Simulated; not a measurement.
Values are calculated unless marked as measured or tabulated.
All-electron atom: Ac32+ in [Kr] 4d10 4f11. Code: a radial shooting solver on a logarithmic mesh with Libxc functionals. Model: scalar-relativistic Kohn-Sham, exchange-only LDA, spin-polarised, spherical densities, point nucleus; open shells are filled with parallel spins first (spin-orbit coupling, left out, can overturn this in heavy ions).

Normalised radial functions P(r) = r R(r), r in bohr:

```
   r/bohr * 4s down, o 4p down, + 4f down (the largest magnitude, 2.07, reaches the edge; | marks zero, & curves that meet)
 0.001905                             &    *
 0.002148                             &     *
 0.002422                             +o    *
 0.002731                             +o    *
 0.003079                             +o     *
 0.003472                             +o     *
 0.003946                             +o     *
 0.004449                             +o     *
 0.005016                             + o    *
 0.005656                             + o    *
 0.006377                             + o    *
  0.00719                             +  o   *
 0.008106                             +  o   *
 0.009213                             +   o *
  0.01039                             +    &
  0.01171                             +   *o
  0.01321                             +  *  o
  0.01489                             +*     o
  0.01679                             &       o
  0.01908                           * +        o
  0.02151                         *   +         o
  0.02426                       *     +         o
  0.02735                     *       +          o
  0.03083                   *         +          o
  0.03477                  *          +          o
  0.03951                  *          +         o
  0.04455                  *          |+      o
  0.05023                    *        |+    o
  0.05664                       *     |+ o
  0.06386                           * o +
    0.072                         o   | *+
  0.08183                     o       |   +   *
  0.09226                 o           |    +      *
    0.104              o              |      +       *
   0.1173             o               |        +      *
   0.1322              o              |          +   *
   0.1491                  o          |          * +
   0.1681                       o     |    *          +
   0.1911                         *   |o                 +
   0.2154                 *           |        o           +
   0.2429         *                   |               o     +
   0.2739    *                        |                     o+
   0.3088  *                          |                      + o
   0.3482   *                         |                     +   o
   0.3957      *                      |                   +   o
   0.4461           *                 |                +  o
    0.503                *            |             +o
   0.5672                     *       |         o+
   0.6395                        *    |     o +
    0.721                           * |   o+
   0.8195                            *| o+
   0.9239                             *o+
    1.042                             &+
    1.175                             &
```

4s down: eigenvalue -2170.2 eV, 3 radial nodes at r = 0.0164, 0.0676, 0.181 bohr, <r> = 0.332 bohr, 90 % of the charge inside 0.473 bohr. 4p down: eigenvalue -1872.3 eV, 2 radial nodes at r = 0.0631, 0.187 bohr, <r> = 0.353 bohr, 90 % of the charge inside 0.508 bohr. 4f down: eigenvalue -1237.2 eV, 0 radial nodes, <r> = 0.349 bohr, 90 % of the charge inside 0.531 bohr.

Timing: the calculation behind this took 0.23 s of wall time on one thread (processor not recorded).
